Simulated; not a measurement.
The same substitution along the group B, Al, Ga, In.

Isolated molecules relaxed with PBE0-D4/def2-TZVP; ΔE leaves out vibrations. CBS: MP2 limit from def2 TZ/QZ plus the TZ coupled-cluster correction, frozen cores. DFT in def2-TZVPP. B3LYP here is the variant with VWN-RPA as its local correlation; programs differ in this. Elements past krypton have def2 core potentials. For Ga, In, Se outer-core shells are correlated without core-valence functions, which leaves a few kJ/mol of doubt a bond. Scalar relativity is left out up to krypton. Each species was taken in one conformer, which may not be the lowest.

| reaction | CCSD(T)/CBS(def2) (kcal/mol) |
| --- | --- |
| `C=CCB(F)F` + `O[SiH2][SeH]` → `C=C[Se][SiH2]O` + `CB(F)F` | ? |
| `C=C[CH2][Al]([F])[F]` + `O[SiH2][SeH]` → `C=C[Se][SiH2]O` + `[CH3][Al]([F])[F]` | -1.1 |
| `C=C[CH2][Ga]([F])[F]` + `O[SiH2][SeH]` → `C=C[Se][SiH2]O` + `[CH3][Ga]([F])[F]` | -0.8 |
| `C=C[CH2][In]([F])[F]` + `O[SiH2][SeH]` → `C=C[Se][SiH2]O` + `[CH3][In]([F])[F]` | -0.3 |

(1) Fill in the missing values. (An estimate is asked.)

Largest T1 diagnostic: 0.016, for `[CH3][In]([F])[F]`.

Results:

(1) Computed: `C=CCB(F)F` + `O[SiH2][SeH]` → `C=C[Se][SiH2]O` + `CB(F)F`: -0.7 kcal/mol.

Wall-clock times of runs on species here (7 to 11 atoms): PBE0-D4/def2-TZVPP single point (10 runs), 1.1 to 3.7 s each; PBE0-D4/def2-TZVP vibrational analysis (9 runs), 33 s to 3.4 min each. They ran on 2 to 4 threads of various AMD EPYC, Arm Neoverse and Intel Xeon processors (where recorded). Some hosts were shared, and the program was a development build.
